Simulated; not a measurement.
Q: Predict a relaxed structure of InMe2F (C2H6FIn), charge 0, singlet, at B3LYP-D4/def2-SVP.

A: 
```xyz
10

In    0.221    0.383    0.041
C    -0.648   -0.149    1.953
H    -0.195   -1.082    2.321
H    -1.732   -0.300    1.850
H    -0.450    0.664    2.665
C     0.380   -0.318   -2.002
H    -0.615   -0.322   -2.473
H     0.785   -1.340   -2.024
H     1.046    0.359   -2.554
F     1.208    2.105    0.224
```
 This is one stationary point.

In the def2 sets In takes a core potential; there is no spin–orbit coupling.

Run time: the B3LYP-D4/def2-SVP relaxation behind this (10 atoms in its input) took 21 s of wall time on 4 threads of Intel Xeon at 2.5 GHz. The host was shared, so the time is rough. The program was a development build.
